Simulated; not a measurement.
Relaxation of C2H4BP (8 atoms, charge 0, multiplicity 1), to a largest force component of 0.02 eV/Å in at most 50 steps.

The calculation used RKS PBE-D4/def2-SVP.

```xyz
8
Properties=species:S:1:pos:R:3
C 0.158 1.214 -1.758
C 0.112 0.853 -0.636
B 0.091 0.341 0.796
P 0.442 -1.530 1.170
H -0.496 1.728 -0.865
H 0.031 1.119 1.705
H 0.109 -1.959 -0.184
H -0.957 -1.703 1.636
```

Task: Where does it end, and by what steps?

Result: The run converged. After 21 steps the energy has fallen by 2.941 eV; H5 moved furthest, 1.63 Å. The start is strongly strained (largest force component 10 eV/Å), so its close contacts needn't be bonds. Parted: C2–H5.

```tsv
step	energy less start (eV)	largest force component (eV/Å)	accepted
0	0.0000	10.496	yes
1	-0.8812	1.928	yes
2	-1.0270	0.566	yes
3	-1.0917	0.607	yes
4	-1.1173	0.405	yes
5	-1.1353	0.457	yes
6	-1.1515	0.312	yes
7	-1.2187	0.504	yes
8	-1.3806	1.055	yes
9	-1.6399	1.321	yes
10	-2.0120	1.518	yes
11	-2.2405	2.761	yes
12	-2.6466	1.228	yes
13	-2.8758	1.509	yes
14	-2.8927	0.392	yes
15	-2.8967	0.366	yes
16	-2.9323	0.309	yes
17	-2.9407	0.086	yes
18	-2.9409	0.064	yes
19	-2.9412	0.022	yes
20	-2.9410	0.032	no
21	-2.9413	0.003	yes
```

```xyz
8
Properties=species:S:1:pos:R:3
C 0.057 1.650 -1.374
C -0.012 1.021 -0.315
B -0.116 0.232 0.968
P 0.427 -1.570 1.065
H 0.117 2.209 -2.298
H -0.405 0.783 2.014
H -0.044 -2.135 -0.163
H -0.533 -2.126 1.968
```

The run took 49 s on 1 thread of Arm Neoverse V1 (shared host), peak memory 0.12 GiB.
